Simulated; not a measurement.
Basis-set extrapolation for CH₄OSSi, SMILES `O[SiH2]C=S` (PBE0-D4/def2-TZVP geometry, frozen core). Multiplicity 1, RHF reference.

|  | def2-TZVPP | def2-QZVPP |
| --- | --- | --- |
| HF | -801.616113 | -801.642046 |
| MP2 correlation | -0.691904 | -0.746495 |
| CCSD(T) correlation | -0.762046 | not run |

Energies in hartree. Use E(X) = E(∞) + A·exp(−7.88·√X) for Hartree–Fock and E(X) = E(∞) + B·X^(−2.97) for correlation, with X = 3 and 4, and add CCSD(T) minus MP2 of the smaller set to the MP2 limit.

Problem. What is the CCSD(T) energy at the basis-set limit?

Solution. HF limit: -801.642046 + (-0.025933) × 0.13774 = -801.64562. MP2 limit: -0.746495 + (-0.054591) × 0.74074 = -0.78693. Higher-order term: -0.762046 − (-0.691904) = -0.07014. Total: -802.50269 hartree, 327.0 kJ/mol below CCSD(T)/def2-TZVPP.

Wall times of runs on this molecule (8 atoms): PBE0-D4/def2-TZVPP single point, 3.6 s; PBE0-D4/def2-TZVP vibrational analysis, 2.2 min. They ran on 2 threads of Arm Neoverse V1. The hosts were shared with other jobs. The program was a development build.
